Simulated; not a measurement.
Consider the redistribution: `CB/C=C/[SiH3]` + `Cl[CH2][ZnH]` → `C[BH][ZnH]` + `[SiH3]/C=C\CCl`.

Computed with an electronic-structure code on PBE0-D4/def2-TZVP structures; ΔE is electronic, products minus reactants. CBS: MP2 limit from def2 TZ/QZ plus the TZ coupled-cluster correction, frozen cores. Double bonds are as drawn, so ΔE can hold a change between cis and trans. DFT in def2-TZVPP. Scalar relativity is left out up to krypton. One conformer a species, not always the lowest.

`CB/C=C/[SiH3]`:

Cartesian coordinates in Å:
```
C 2.183 -1.057 -0.081
B 1.488 -0.023 0.853
C 0.084 0.588 0.593
C -0.799 0.069 -0.277
Si -2.530 0.715 -0.530
H 3.108 -0.602 -0.459
H 2.520 -1.928 0.491
H 1.604 -1.399 -0.941
H 2.079 0.328 1.840
H -0.240 1.445 1.184
H -0.487 -0.797 -0.863
H -2.742 1.906 0.333
H -3.530 -0.333 -0.187
H -2.736 1.087 -1.956
```

`Cl[CH2][ZnH]`:

Cartesian coordinates in Å:
```
Cl 0.425 -1.800 -0.663
C -0.529 -0.445 0.051
Zn 0.687 1.087 0.080
H -1.408 -0.316 -0.579
H -0.860 -0.781 1.034
H 1.684 2.255 0.078
```

`C[BH][ZnH]`:

```xyz
8

C     0.588    0.366   -0.976
B    -0.562    0.262    0.068
Zn   -0.628   -1.065    1.678
H     1.260   -0.488   -1.070
H     0.275    0.708   -1.967
H     1.197    1.196   -0.568
H    -1.443    1.076   -0.050
H    -0.689   -2.056    2.884
```

`[SiH3]/C=C\CCl`:

Z-matrix (Å, degrees):
```
Si
C 1 1.863
H 1 1.488 2 109.7
H 1 1.486 2 108.9 3 118.0
H 1 1.485 2 112.6 3 -121.1
C 2 1.333 1 129.2 3 114.2
H 2 1.090 1 114.8 3 -66.4
C 6 1.484 2 125.8 1 -1.8
H 6 1.089 2 119.7 1 178.4
Cl 8 1.793 6 110.3 2 119.1
H 8 1.091 6 111.3 2 -123.8
H 8 1.087 6 112.7 2 -0.5
```

| species | ωB97M-V energy (Eh) |
| --- | --- |
| `CB/C=C/[SiH3]` | -433.99394 |
| `Cl[CH2][ZnH]` | -2279.36505 |
| `C[BH][ZnH]` | -1845.18593 |
| `[SiH3]/C=C\CCl` | -868.14970 |

Question: Work out ΔE.

Answer: ΔE = (-1845.18593) + (-868.14970) − (-433.99394) − (-2279.36505) = 0.02336 Eh = +14.7 kcal/mol. CCSD(T)/CBS gives +15.1 kcal/mol.

Largest T1 diagnostic among the species: 0.014.

Wall times of runs on species here (6 to 14 atoms): PBE0-D4/def2-TZVPP single point (4 runs), 2.5 to 6 s each on 2 to 4 threads; B97M-V/def2-TZVPP single point (3 runs), 9 to 11 s each on 2 to 4 threads; wB97M-V/def2-TZVPP single point (4 runs), 10 to 20 s each on 2 to 4 threads; PBE0-D4/def2-TZVP relaxation (4 runs), 14 to 91 s each on 2 to 4 threads; PBE0-D4/def2-TZVP vibrational analysis (3 runs), 59 s to 3.3 min each on 2 to 4 threads; CCSD(T)/def2-TZVPP single point (2 runs), 3.2 to 4.6 min each on 4 threads. They ran on Arm Neoverse V1 or Arm Neoverse V2. The hosts were shared with other jobs. The program was a development build.
